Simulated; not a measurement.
All-electron atom: the copper ion Cu4+ in [Ar] 3d6.75 4p0.25 (fractional occupations, a model configuration).

All-electron calculation, non-relativistic Kohn-Sham, Wu-Cohen GGA, spin-polarised, spherical densities, point nucleus; open shells are filled with parallel spins first. Program: a radial shooting solver on a logarithmic mesh with Libxc functionals.

Energy parts (hartree):
total: -1634.93930
kinetic: 1633.88213
electron-nucleus: -3847.70801
Hartree: 643.20908
exchange-correlation: -64.32250

Orbitals (lengths in bohr, moments of r in powers of bohr):
orbital  occ.  eigenvalue (hartree)   <1/r>
1s up       1             -324.0648   28.50
1s down     1             -324.0638   28.50
2s up       1             -41.02632   6.185
2s down     1             -40.93668   6.193
2p up       3             -36.31460   6.150
2p down     3             -36.24714   6.158
3s up       1              -6.77994   2.005
3s down     1              -6.61950   1.996
3p up       3              -5.29937   1.891
3p down     3              -5.14089   1.880
3d up       5              -2.78528   1.620
3d down  1.75              -2.62837   1.603
4p up    0.25              -1.45072  0.6234
4p down     0              -1.39080  0.6143

The highest occupied level is 4p up at -39.476 eV. The electron density at the nucleus is 1.663e+04 e/bohr^3.

Time and hardware: the run behind this took 0.18 s of wall time on one thread (processor not recorded).
